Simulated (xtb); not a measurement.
Relaxation of [GeCl2]+ (intended: bonds Ge1–Cl2, Ge1–Cl3; all coordinates scaled by 0.88). Method: GFN2-xTB as run in xtb.

```bash
xtb start.xyz --gfn 2 --chrg 1 --uhf 1 --ohess vtight --cycles 600 --iterations 500
```

```xyz
3

Ge     0.253462     0.537275     0.565527
Cl    -1.227836     0.611279    -0.625222
Cl     0.974374    -1.148554     0.059696
```

Output:

```
   -------------------------------------------------
          |                Calculation Setup                |
           -------------------------------------------------

          program call               : xtb start.xyz --gfn 2 --chrg 1 --uhf 1 --ohess vtight --cycles 600 --iterations 500
          coordinate file            : start.xyz


           -------------------------------------------------
          |                 G F N 2 - x T B                 |
           -------------------------------------------------

        Reference                      10.1021/acs.jctc.8b01176
      * Hamiltonian:
        H0-scaling (s, p, d)           1.850000    2.230000    2.230000
        zeta-weighting                 0.500000
      * Dispersion:
        s8                             2.700000
        a1                             0.520000
        a2                             5.000000
        s9                             5.000000
      * Repulsion:
        kExp                           1.500000    1.000000
        rExp                           1.000000
      * Coulomb:
        alpha                          2.000000
        third order                    shell-resolved
        anisotropic                    true
        a3                             3.000000
        a5                             4.000000
        cn-shift                       1.200000
        cn-exp                         4.000000
        max-rad                        5.000000


          ...................................................
          :                      SETUP                      :
          :.................................................:
          :  # basis functions                  30          :
          :  # atomic orbitals                  27          :
          :  # shells                            9          :
          :  # electrons                        17          :
          :  max. iterations                   500          :
          :  Hamiltonian                  GFN2-xTB          :
          :  restarted?                      false          :
          :  GBSA solvation                  false          :
          :  PC potential                    false          :
          :  electronic temp.          300.0000000     K    :
          :  accuracy                    1.0000000          :
          :  -> integral cutoff          0.2500000E+02      :
          :  -> integral neglect         0.1000000E-07      :
          :  -> SCF convergence          0.1000000E-05 Eh   :
          :  -> wf. convergence          0.1000000E-03 e    :
          :  Broyden damping             0.4000000          :
          :  net charge                          1          :
          :  unpaired electrons                  1          :
          ...................................................

 iter      E             dE          RMSdq      gap      omega  full diag
   1     -7.4082015 -0.740820E+01  0.367E+01    0.15       0.0  T
   2     -8.2889981 -0.880797E+00  0.297E+01    1.84       1.0  T
   3    -10.5119104 -0.222291E+01  0.861E+00    4.65       1.0  T
   4    -10.5631431 -0.512327E-01  0.807E+00    4.51       1.0  T
   5    -10.5442000  0.189431E-01  0.517E+00    4.70       1.0  T
   6    -10.6245484 -0.803484E-01  0.122E+00    4.29       1.0  T
   7    -10.6276281 -0.307969E-02  0.620E-01    4.21       1.0  T
   8    -10.6286606 -0.103246E-02  0.106E-01    4.13       1.0  T
   9    -10.6286254  0.351627E-04  0.128E-01    4.12       1.0  T
  10    -10.6286655 -0.400133E-04  0.286E-02    4.14       2.0  T
  11    -10.6286674 -0.199029E-05  0.615E-03    4.14       9.4  T
  12    -10.6286675 -0.495788E-07  0.541E-03    4.14      10.7  T
  13    -10.6286675 -0.414687E-07  0.211E-03    4.14      27.4  T
  14    -10.6286675 -0.937364E-08  0.846E-04    4.14      68.2  T
  15    -10.6286675 -0.153114E-08  0.337E-04    4.14     171.2  T

   *** convergence criteria satisfied after 15 iterations ***

         #    Occupation            Energy/Eh            Energy/eV
      -------------------------------------------------------------
         1        2.0000           -1.2896831             -35.0941
       ...           ...                  ...                  ...
         3        2.0000           -0.9166527             -24.9434
         4        2.0000           -0.7386583             -20.0999
         5        2.0000           -0.7362646             -20.0348
         6        2.0000           -0.7276984             -19.8017
         7        2.0000           -0.7029366             -19.1279
         8        2.0000           -0.6810476             -18.5322
         9        1.0000           -0.6557496             -17.8439 (HOMO)
        10                         -0.5036197             -13.7042 (LUMO)
        11                         -0.3610071              -9.8235
        12                         -0.3598840              -9.7929
        13                         -0.2562762              -6.9736
[...]
         7        2.0000           -0.6850751             -18.6418
         8        2.0000           -0.6759493             -18.3935
         9        1.0000           -0.6397201             -17.4077 (HOMO)
        10                         -0.5043840             -13.7250 (LUMO)
        11                         -0.4144087             -11.2766
        12                         -0.3550137              -9.6604
        13                         -0.2704954              -7.3606
        14                         -0.2510004              -6.8301
        15                         -0.2292015              -6.2369
        16                         -0.2247889              -6.1168
        17                         -0.2218330              -6.0364
        18                         -0.2215787              -6.0295
        19                         -0.2210892              -6.0161
        20                         -0.2202498              -5.9933
       ...                                ...                  ...
        27                          0.7154520              19.4684
      -------------------------------------------------------------
                  HL-Gap            0.1353361 Eh            3.6827 eV
             Fermi-level           -0.6149433 Eh          -16.7335 eV

     #   Z          covCN         q      C6AA      α(0)
     1  32 Ge       1.633     0.471   244.696    32.729
     2  17 Cl       0.817     0.265    91.524    14.635
     3  17 Cl       0.817     0.265    91.524    14.635

 Mol. C6AA /au·bohr⁶  :       1185.633775
 Mol. C8AA /au·bohr⁸  :      73446.829624
Molecule has the following symmetry elements: (C2) 2*(sigma)
It seems to be the C2v point group
 Mol. α(0) /au        :         61.998886


Wiberg/Mayer (AO) data.
largest (>0.10) Wiberg bond orders for each atom

 ---------------------------------------------------------------------------
     #   Z sym  total        # sym  WBO       # sym  WBO       # sym  WBO
 ---------------------------------------------------------------------------
     1  32 Ge   2.949 --     2 Cl   1.475     3 Cl   1.475
     2  17 Cl   1.738 --     1 Ge   1.475     3 Cl   0.263
     3  17 Cl   1.738 --     1 Ge   1.475     2 Cl   0.263
 ---------------------------------------------------------------------------

Topologies differ in total number of bonds
Writing topology from bond orders to xtbtopo.mol

molecular dipole:
                 x           y           z       tot (Debye)
 q only:        0.084       0.177       0.187
   full:        0.149       0.315       0.332       1.223
molecular quadrupole (traceless):
                xx          xy          yy          xz          yz          zz
 q only:        1.941      -4.066       0.479       2.038      -0.658      -2.420
  q+dip:        2.504      -5.680       0.844       3.306      -0.307      -3.349
   full:        1.465      -3.186       0.423       1.722      -0.350      -1.888

           -------------------------------------------------
          |                Geometry Summary                 |
           -------------------------------------------------

      molecular mass/u    :      143.5334253
   center of mass at/Å    :        0.0556228       0.1179042       0.1241039
  moments of inertia/u·Å² :        0.3898799E+02   0.2379509E+03   0.2769388E+03
rotational constants/cm⁻¹ :        0.4323802E+00   0.7084502E-01   0.6087132E-01

 * 2 selected distances

     #   Z          #   Z                                           value/Å
     1  32 Ge       2  17 Cl                                      2.1077345 (min)
     1  32 Ge       3  17 Cl                                      2.1077350 (max)

 * 1 distinct bonds (by element types)

   Z      Z             #   av. dist./Å        max./Å        min./Å
  17 Cl  32 Ge          2     2.1077347     2.1077350     2.1077345

           -------------------------------------------------
          |               Frequency Printout                |
           -------------------------------------------------
 projected vibrational frequencies (cm⁻¹)
eigval :       -0.00    -0.00    -0.00    -0.00     0.00     0.00
eigval :      110.74   336.84   353.52
 reduced masses (amu)
   1: 39.75   2: 64.43   3: 49.68   4: 54.24   5: 40.56   6: 41.44   7: 45.66   8: 43.61
   9: 51.23
 IR intensities (km·mol⁻¹)
   1:  1.27   2:  5.82   3:  3.11   4:  3.95   5:  3.62   6:  2.66   7:  0.78   8:  8.77
   9: 21.30
 Raman intensities (Ä⁴*amu⁻¹)
   1:  0.00   2:  0.00   3:  0.00   4:  0.00   5:  0.00   6:  0.00   7:  0.00   8:  0.00
   9:  0.00
 output can be read by thermo (or use thermo option).
 writing <g98.out> molden fake output.
 recommended (thermochemical) frequency scaling factor: 1.0
           -------------------------------------------------
          |             Thermodynamic Functions             |
           -------------------------------------------------

c2v symmetry found (for desy threshold:  0.10E+00) used in thermo

          ...................................................
          :                      SETUP                      :
          :.................................................:
          :  # frequencies                           3      :
          :  # imaginary freq.                       0      :
          :  linear?                             false      :
          :  only rotor calc.                    false      :
          :  symmetry                              c2v      :
          :  rotational number                       2      :
          :  scaling factor                  1.0000000      :
          :  rotor cutoff                   50.0000000 cm⁻¹ :
          :  imag. cutoff                  -20.0000000 cm⁻¹ :
          :.................................................:

    mode    ω/cm⁻¹     T·S(HO)/kcal·mol⁻¹    T·S(FR)/kcal·mol⁻¹   T·S(vib)
   ------------------------------------------------------------------------
       1    110.74    -0.97077 ( 96.01%)    -0.82076 (  3.99%)    -0.96478
   ------------------------------------------------------------------------

   temp. (K)  partition function   enthalpy   heat capacity  entropy
                                   cal/mol     cal/K/mol   cal/K/mol   J/K/mol
 298.15  VIB   3.67                  908.516      5.072      5.614
         ROT  0.612E+05              888.752      2.981     24.885
         INT  0.225E+06             1797.269      8.053     30.499
         TR   0.166E+28             1481.254      4.968     40.777
         TOT                        3278.5226    13.0214    71.2758   298.2178

       T/K    H(0)-H(T)+PV         H(T)/Eh          T*S/Eh         G(T)/Eh
   ------------------------------------------------------------------------
    298.15    0.522466E-02    0.704968E-02    0.338654E-01   -0.268157E-01
   ------------------------------------------------------------------------

         :::::::::::::::::::::::::::::::::::::::::::::::::::::
         ::                  THERMODYNAMIC                  ::
         :::::::::::::::::::::::::::::::::::::::::::::::::::::
         :: total free energy         -10.663744892337 Eh   ::
         ::.................................................::
         :: total energy              -10.636929156712 Eh   ::
         :: zero point energy           0.001825018163 Eh   ::
         :: G(RRHO) w/o ZPVE           -0.028640753789 Eh   ::
         :: G(RRHO) contrib.           -0.026815735626 Eh   ::
         :::::::::::::::::::::::::::::::::::::::::::::::::::::

optimized geometry written to: xtbopt.xyz


           -------------------------------------------------
          | TOTAL ENERGY              -10.636929156712 Eh   |
          | TOTAL ENTHALPY            -10.629879480288 Eh   |
          | TOTAL FREE ENERGY         -10.663744892337 Eh   |
          | GRADIENT NORM               0.000001015809 Eh/α |
          | HOMO-LUMO GAP               3.682682339373 eV   |
           -------------------------------------------------
```

Outcome: the intended bonds are there; minimum. This xTB method has no spin polarisation; the multiplicity only sets the occupations. Bonds are judged by distance (1.2 times the sum of covalent radii, 1.32 for bridging hydrogen, 1.5 where pieces are held stiffly; atoms across a flat four-ring of two O, N, S or halogen bridges, and doubly bridged s-block atoms, are not joined).
